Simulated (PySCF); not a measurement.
PySCF job for ClGeH₃Se, SMILES Cl[Se][GeH3], HF/def2-TZVPD. Coordinates come from a B3LYP-D3(BJ)/def2-SVP optimisation. This is a generated structure with no PubChem entry under its InChIKey; it may be hypothetical.

```python
import numpy as np
from pyscf import gto, scf, dft, lo
from pyscf.data import radii
from pyscf.prop.polarizability import rks as pol

mol = gto.M(
    atom='''
    Se    0.83232801    0.63990502    0.00000000
    Cl   -1.05431231    1.82774564   -0.00000000
    Ge   -0.27978056   -1.47332763    0.00000000
    H    -1.14184893   -1.58563159    1.26788602
    H     0.86083305   -2.51069894   -0.00000001
    H    -1.14184894   -1.58563159   -1.26788601
    ''',
    basis='def2-TZVPD',
    charge=0,
    spin=0,
    symmetry=True,
    max_memory=1600,
    verbose=4,
)
mf = scf.RHF(mol).density_fit(auxbasis='def2-universal-jkfit')
mf.conv_tol = 1e-10
mf.max_cycle = 100
mf.kernel()
mf.analyze()

# [left out here: the lines that compute and print the populations, bond orders and multipoles]
```

Log of the run:

```
PySCF version 2.14.0

[INPUT] verbose = 4
[INPUT] num. atoms = 6
[INPUT] num. electrons = 86
[INPUT] charge = 0
[INPUT] spin (= nelec alpha-beta = 2S) = 0
[INPUT] symmetry True subgroup None
[INPUT] Mole.unit = angstrom
[INPUT] Symbol           X                Y                Z      unit          X                Y                Z       unit  Magmom
[INPUT]  1 Se     0.832328010000   0.639905020000   0.000000000000 AA    1.572871984704   1.209245233534   0.000000000000 Bohr   0.0
[INPUT]  2 Cl    -1.054312310000   1.827745640000   0.000000000000 AA   -1.992361515658   3.453938684968   0.000000000000 Bohr   0.0
[INPUT]  3 Ge    -0.279780560000  -1.473327630000   0.000000000000 AA   -0.528708633377  -2.784185712455   0.000000000000 Bohr   0.0
[INPUT]  4 H     -1.141848930000  -1.585631590000   1.267886020000 AA   -2.157781753328  -2.996409439559   2.395957334965 Bohr   0.0
[INPUT]  5 H      0.860833050000  -2.510698940000  -0.000000010000 AA    1.626738703474  -4.744533377836  -0.000000018897 Bohr   0.0
[INPUT]  6 H     -1.141848940000  -1.585631590000  -1.267886010000 AA   -2.157781772225  -2.996409439559  -2.395957316068 Bohr   0.0

nuclear repulsion = 520.505505718273
point group symmetry = Cs
symmetry origin: [7.25127465e-09 6.15259671e-09 0.00000000e+00]
symmetry axis x: [ 1.00000000e+00  1.25627573e-09 -1.62964187e-10]
symmetry axis y: [ 1.25627573e-09 -1.00000000e+00 -6.23812151e-11]
symmetry axis z: [ 1.62964187e-10 -6.23812166e-11  1.00000000e+00]
num. orbitals of irrep A' = 121
num. orbitals of irrep A" = 63
number of shells = 68
number of NR pGTOs = 323
number of NR cGTOs = 184
basis = def2-TZVPD
ecp = {}


******** <class 'pyscf.df.df_jk.DFSymAdaptedRHF'> ********
method = DFSymAdaptedRHF
initial guess = minao
damping factor = 0
level_shift factor = 0
DIIS = <class 'pyscf.scf.diis.CDIIS'>
diis_start_cycle = 1
diis_space = 8
diis_damp = 0
SCF conv_tol = 1e-10
SCF conv_tol_grad = None
SCF max_cycles = 100
direct_scf = False
Freeze 0 electrons in irreps []
    86 free electrons in irreps A' A"
Set gradient conv threshold to 1e-05
Initial guess from minao.
******** <class 'pyscf.df.df.DF'> ********
auxbasis = def2-universal-jkfit
init E= -4934.88348436288
HOMO (A") = -0.252932977320892  LUMO (A') = -0.0945829094735231  gap/eV = 4.30892
cycle= 1 E= -4936.43827041793  delta_E= -1.55  |g|= 0.448  |ddm|= 2.11
HOMO (A") = -0.370665285371906  LUMO (A') = 0.00702446497375675  gap/eV = 10.27746
cycle= 2 E= -4936.47778910504  delta_E= -0.0395  |g|= 0.299  |ddm|= 0.494
HOMO (A") = -0.355180730148984  LUMO (A') = 0.0216128790040919  gap/eV = 10.25308
cycle= 3 E= -4936.48735833084  delta_E= -0.00957  |g|= 0.0387  |ddm|= 0.206
HOMO (A") = -0.354036776330689  LUMO (A') = 0.0259993953014792  gap/eV = 10.34131
cycle= 4 E= -4936.48812794931  delta_E= -0.00077  |g|= 0.0119  |ddm|= 0.0654
HOMO (A") = -0.355630740948705  LUMO (A') = 0.0258680065336847  gap/eV = 10.38111
cycle= 5 E= -4936.48819279939  delta_E= -6.49e-05  |g|= 0.00323  |ddm|= 0.0171
HOMO (A") = -0.355331959499976  LUMO (A') = 0.0260778009661244  gap/eV = 10.37869
cycle= 6 E= -4936.48819797499  delta_E= -5.18e-06  |g|= 0.00115  |ddm|= 0.00574
HOMO (A") = -0.355452944884254  LUMO (A') = 0.0260348196631135  gap/eV = 10.38081
cycle= 7 E= -4936.4881987679  delta_E= -7.93e-07  |g|= 0.000444  |ddm|= 0.00194
HOMO (A") = -0.355456587823262  LUMO (A') = 0.026037003900008  gap/eV = 10.38097
cycle= 8 E= -4936.48819893586  delta_E= -1.68e-07  |g|= 0.000175  |ddm|= 0.000891
HOMO (A") = -0.355447024082363  LUMO (A') = 0.0260428404386808  gap/eV = 10.38087
cycle= 9 E= -4936.48819897699  delta_E= -4.11e-08  |g|= 5.89e-05  |ddm|= 0.000525
HOMO (A") = -0.355446863180669  LUMO (A') = 0.026042319892241  gap/eV = 10.38085
cycle= 10 E= -4936.48819898306  delta_E= -6.07e-09  |g|= 1.69e-05  |ddm|= 0.000229
HOMO (A") = -0.35544622274524  LUMO (A') = 0.0260423596300576  gap/eV = 10.38083
cycle= 11 E= -4936.48819898349  delta_E= -4.37e-10  |g|= 6.24e-06  |ddm|= 5.82e-05
HOMO (A") = -0.355446401924778  LUMO (A') = 0.0260424321959896  gap/eV = 10.38084
cycle= 12 E= -4936.48819898352  delta_E= -3.09e-11  |g|= 2.6e-06  |ddm|= 1.66e-05
HOMO (A") = -0.355446246595166  LUMO (A') = 0.026042511551811  gap/eV = 10.38084
Extra cycle  E= -4936.48819898353  delta_E= -1.09e-11  |g|= 1.48e-06  |ddm|= 4.24e-06
converged SCF energy = -4936.48819898353
**** SCF Summaries ****
Total Energy =                       -4936.488198983534858
Nuclear Repulsion Energy =             520.505505718273298
One-electron Energy =                -7914.981497107272844
Two-electron Energy =                 2457.987792405464461
Two-electron Coulomb Energy =         2649.679069979347787
DFT Exchange-Correlation Energy =     -191.691277573883326
HOMO-LUMO gap [eV] =                    10.380837860227818
Wave-function symmetry = A'
occupancy for each irrep:     A'   A"
                              31   12
**** MO energy ****
MO #1 (A' #1), energy= -460.87594113177 occ= 2
MO #2 (A' #2), energy= -405.26770390443 occ= 2
[...]
 ** Mulliken pop on meta-lowdin orthogonal AOs  **
 ** Mulliken pop  **
pop of  0 Se 1s           1.99997
pop of  0 Se 2s           1.99974
pop of  0 Se 3s           1.99908
pop of  0 Se 4s           1.80924
pop of  0 Se 5s           0.00234
pop of  0 Se 6s           0.00203
pop of  0 Se 7s           0.00051
pop of  0 Se 2px          1.99999
pop of  0 Se 2py          1.99999
pop of  0 Se 2pz          1.99999
pop of  0 Se 3px          1.99989
pop of  0 Se 3py          1.99990
pop of  0 Se 3pz          1.99995
pop of  0 Se 4px          1.04898
pop of  0 Se 4py          1.09332
pop of  0 Se 4pz          1.94844
pop of  0 Se 5px          0.00358
pop of  0 Se 5py          0.00770
pop of  0 Se 5pz          0.00260
pop of  0 Se 6px          0.00046
pop of  0 Se 6py          0.00023
pop of  0 Se 6pz          0.00119
pop of  0 Se 7px          0.00040
pop of  0 Se 7py          0.00092
pop of  0 Se 7pz          0.00012
pop of  0 Se 3dxy         1.99994
pop of  0 Se 3dyz         1.99996
pop of  0 Se 3dz^2        1.99995
pop of  0 Se 3dxz         1.99996
pop of  0 Se 3dx2-y2      1.99996
pop of  0 Se 4dxy         0.01228
pop of  0 Se 4dyz         0.00307
pop of  0 Se 4dz^2        0.00787
pop of  0 Se 4dxz         0.00240
pop of  0 Se 4dx2-y2      0.00818
pop of  0 Se 5dxy         0.00061
pop of  0 Se 5dyz         0.00086
pop of  0 Se 5dz^2        0.00028
pop of  0 Se 5dxz         0.00011
pop of  0 Se 5dx2-y2      0.00025
pop of  0 Se 6dxy         0.00018
pop of  0 Se 6dyz         0.00041
pop of  0 Se 6dz^2        0.00005
pop of  0 Se 6dxz         0.00034
pop of  0 Se 6dx2-y2      0.00034
pop of  0 Se 7dxy         0.00012
pop of  0 Se 7dyz         0.00014
pop of  0 Se 7dz^2        0.00001
pop of  0 Se 7dxz         0.00019
pop of  0 Se 7dx2-y2      0.00025
pop of  0 Se 4f-3         0.00058
pop of  0 Se 4f-2         0.00020
pop of  0 Se 4f-1         0.00052
pop of  0 Se 4f+0         0.00069
pop of  0 Se 4f+1         0.00081
pop of  0 Se 4f+2         0.00009
pop of  0 Se 4f+3         0.00068
pop of  1 Cl 1s           2.00000
pop of  1 Cl 2s           1.99995
pop of  1 Cl 3s           1.92221
pop of  1 Cl 4s           0.00177
pop of  1 Cl 5s           0.00088
pop of  1 Cl 6s           0.00029
pop of  1 Cl 2px          1.99999
pop of  1 Cl 2py          1.99999
pop of  1 Cl 2pz          2.00000
pop of  1 Cl 3px          1.51909
pop of  1 Cl 3py          1.80133
pop of  1 Cl 3pz          1.99300
pop of  1 Cl 4px          0.00185
pop of  1 Cl 4py          0.00331
pop of  1 Cl 4pz          0.00235
pop of  1 Cl 5px          0.00091
pop of  1 Cl 5py          0.00045
pop of  1 Cl 5pz          0.00050
pop of  1 Cl 6px          0.00014
pop of  1 Cl 6py          0.00015
pop of  1 Cl 6pz          0.00022
pop of  1 Cl 7px          0.00008
pop of  1 Cl 7py          0.00010
pop of  1 Cl 7pz          0.00014
pop of  1 Cl 3dxy         0.00862
pop of  1 Cl 3dyz         0.00105
pop of  1 Cl 3dz^2        0.00381
pop of  1 Cl 3dxz         0.00210
pop of  1 Cl 3dx2-y2      0.00342
pop of  1 Cl 4dxy         0.00035
pop of  1 Cl 4dyz         0.00007
pop of  1 Cl 4dz^2        0.00022
pop of  1 Cl 4dxz         0.00003
pop of  1 Cl 4dx2-y2      0.00036
pop of  1 Cl 5dxy         0.00021
pop of  1 Cl 5dyz         0.00004
pop of  1 Cl 5dz^2        0.00015
pop of  1 Cl 5dxz         0.00007
pop of  1 Cl 5dx2-y2      0.00041
pop of  1 Cl 4f-3         0.00048
pop of  1 Cl 4f-2         0.00014
pop of  1 Cl 4f-1         0.00013
pop of  1 Cl 4f+0         0.00012
pop of  1 Cl 4f+1         0.00025
pop of  1 Cl 4f+2         0.00002
pop of  1 Cl 4f+3         0.00023
pop of  2 Ge 1s           1.99998
pop of  2 Ge 2s           1.99980
pop of  2 Ge 3s           1.99919
pop of  2 Ge 4s           1.09356
pop of  2 Ge 5s           0.00266
pop of  2 Ge 6s           0.00190
pop of  2 Ge 7s           0.00025
pop of  2 Ge 2px          1.99997
pop of  2 Ge 2py          1.99997
pop of  2 Ge 2pz          1.99997
pop of  2 Ge 3px          1.99986
pop of  2 Ge 3py          1.99983
pop of  2 Ge 3pz          1.99987
pop of  2 Ge 4px          0.81493
pop of  2 Ge 4py          0.67074
pop of  2 Ge 4pz          0.84637
pop of  2 Ge 5px          0.00617
pop of  2 Ge 5py          0.00608
pop of  2 Ge 5pz          0.00661
pop of  2 Ge 6px          0.00049
pop of  2 Ge 6py          0.00052
pop of  2 Ge 6pz          0.00042
pop of  2 Ge 3dxy         1.99977
pop of  2 Ge 3dyz         1.99995
pop of  2 Ge 3dz^2        1.99980
pop of  2 Ge 3dxz         1.99973
pop of  2 Ge 3dx2-y2      1.99990
pop of  2 Ge 4dxy         0.00620
pop of  2 Ge 4dyz         0.00162
pop of  2 Ge 4dz^2        0.00511
pop of  2 Ge 4dxz         0.00679
pop of  2 Ge 4dx2-y2      0.00171
pop of  2 Ge 5dxy         0.00238
pop of  2 Ge 5dyz         0.00103
pop of  2 Ge 5dz^2        0.00211
pop of  2 Ge 5dxz         0.00216
pop of  2 Ge 5dx2-y2      0.00110
pop of  2 Ge 6dxy         0.00055
pop of  2 Ge 6dyz         0.00004
pop of  2 Ge 6dz^2        0.00035
pop of  2 Ge 6dxz         0.00046
pop of  2 Ge 6dx2-y2      0.00031
pop of  2 Ge 7dxy         0.00024
pop of  2 Ge 7dyz         0.00011
pop of  2 Ge 7dz^2        0.00008
pop of  2 Ge 7dxz         0.00013
pop of  2 Ge 7dx2-y2      0.00024
pop of  2 Ge 4f-3         0.00022
pop of  2 Ge 4f-2         0.00038
pop of  2 Ge 4f-1         0.00029
pop of  2 Ge 4f+0         0.00014
pop of  2 Ge 4f+1         0.00149
pop of  2 Ge 4f+2         0.00002
pop of  2 Ge 4f+3         0.00117
pop of  3 H 1s            1.08163
pop of  3 H 2s            0.00322
pop of  3 H 3s            0.00070
pop of  3 H 2px           0.00147
pop of  3 H 2py           0.00053
pop of  3 H 2pz           0.00247
pop of  3 H 3px           0.00091
pop of  3 H 3py           0.00102
pop of  3 H 3pz           0.00069
pop of  4 H 1s            1.08734
pop of  4 H 2s            0.00277
pop of  4 H 3s            0.00064
pop of  4 H 2px           0.00175
pop of  4 H 2py           0.00176
pop of  4 H 2pz           0.00056
pop of  4 H 3px           0.00091
pop of  4 H 3py           0.00050
pop of  4 H 3pz           0.00105
pop of  5 H 1s            1.08163
pop of  5 H 2s            0.00322
pop of  5 H 3s            0.00070
pop of  5 H 2px           0.00147
pop of  5 H 2py           0.00053
pop of  5 H 2pz           0.00247
pop of  5 H 3px           0.00091
pop of  5 H 3py           0.00102
pop of  5 H 3pz           0.00069
 [note: PySCF takes these on meta-Lowdin orbitals]
 ** Mulliken atomic charges  **
charge of    0Se =      0.03821
charge of    1Cl =     -0.27096
charge of    2Ge =      0.51531
charge of    3H =     -0.09264
charge of    4H =     -0.09729
charge of    5H =     -0.09264
Dipole moment(X, Y, Z, Debye):  0.48061, -2.48277,  0.00000
Mulliken charges [-0.0319 -0.3013  0.0748  0.0907  0.077   0.0907] spin [0. 0. 0. 0. 0. 0.]
lowdin charges [ 0.0892 -0.1684  0.4774 -0.1298 -0.1386 -0.1298] spin [0. 0. 0. 0. 0. 0.]
meta_lowdin charges [ 0.0382 -0.271   0.5153 -0.0926 -0.0973 -0.0926] spin [0. 0. 0. 0. 0. 0.]
IAO charges [ 0.032  -0.2726  0.6125 -0.1221 -0.1277 -0.1221] spin [0. 0. 0. 0. 0. 0.]
bond order Se1-Cl2: Mayer 0.827, Wiberg (Lowdin) 2.203
bond order Se1-Ge3: Mayer 0.832, Wiberg (Lowdin) 1.496
bond order Cl2-Ge3: Mayer -0.019, Wiberg (Lowdin) 0.302
bond order Se1-H4: Mayer -0.013, Wiberg (Lowdin) 0.149
bond order Ge3-H4: Mayer 0.921, Wiberg (Lowdin) 0.938
bond order Se1-H5: Mayer -0.019, Wiberg (Lowdin) 0.157
bond order Ge3-H5: Mayer 0.939, Wiberg (Lowdin) 0.944
bond order H4-H5: Mayer -0.003, Wiberg (Lowdin) 0.114
bond order Se1-H6: Mayer -0.013, Wiberg (Lowdin) 0.149
bond order Ge3-H6: Mayer 0.921, Wiberg (Lowdin) 0.938
bond order H4-H6: Mayer -0.003, Wiberg (Lowdin) 0.115
bond order H5-H6: Mayer -0.003, Wiberg (Lowdin) 0.114
dipole / D [ 0.4806 -2.4828  0.    ] traceless quadrupole (Buckingham) / D A [[ 1.2098  1.4587 -0.    ]
 [ 1.4587  1.0276 -0.    ]
 [-0.     -0.     -2.2374]]
ESP charges [-0.035  -0.1298  0.1656 -0.0123  0.0238 -0.0123]
Isotropic polarizability 74.1020921903
Polarizability anisotropy 25.8077791812
```

The run converged. Polarizabilities are in bohr³. The printed anisotropy is formed from the diagonal elements alone (xx 74.80, yy 88.64, zz 58.86); the tensor also has an xy element of −4.91 in this frame, so the full, rotation-invariant anisotropy is somewhat larger.

Cost: roughly 27 core-seconds.
